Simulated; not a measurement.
Wavefunction ladder for C$_{2}$F$_{2}$N$_{2}$O$_{2}$Zr, SMILES `O=C=[N][Zr]([F])([F])[N]=C=O`

```xyz
9

O     0.009   -2.591   -2.918
C    -0.182   -1.946   -1.971
N    -0.380   -1.277   -0.990
Zr   -0.722   -0.160    0.663
F    -2.465    0.573    0.586
F    -0.573   -1.246    2.205
N     0.640    1.335    0.750
C     1.448    2.226    0.809
O     2.226    3.086    0.865
```

Total charge 0; spin multiplicity 1. Correlated methods include outer-core shells of Zr, which these sets cover unevenly. Zr takes the def2 core potential. The structure was optimised at the PBE0-D4/def2-TZVP level. It is one conformer, not always the lowest. Frozen core, restricted reference.

```csv
basis,HF (Eh),MP2 corr.,CCSD corr.,(T),CCSD(T) total
def2-SVP,?,-1.52061,?,?,?
def2-TZVPP,-580.33552,?,–,–,–
def2-QZVPP,-580.36297,-2.14117,–,–,–
```

**Question.** Fill in the withheld values. (An estimate is asked.)

**Answer.** The calculation gave: def2-SVP HF (Eh): -579.66921; def2-SVP CCSD corr.: -1.51306; def2-SVP (T): -0.05598; def2-SVP CCSD(T) total: -581.23825; def2-TZVPP MP2 corr.: -1.95961.

Wall-clock times of runs on this molecule (9 atoms): PBE0-D4/def2-SVP single point, 2.1 s; MP2/def2-TZVPP single point, 7.5 s; CCSD(T)/def2-SVP single point, 60 s; PBE0-D4/def2-TZVP vibrational analysis, 4.8 min. They ran on 4 threads of Arm Neoverse V1. The hosts were shared with other jobs. The program was a development build.
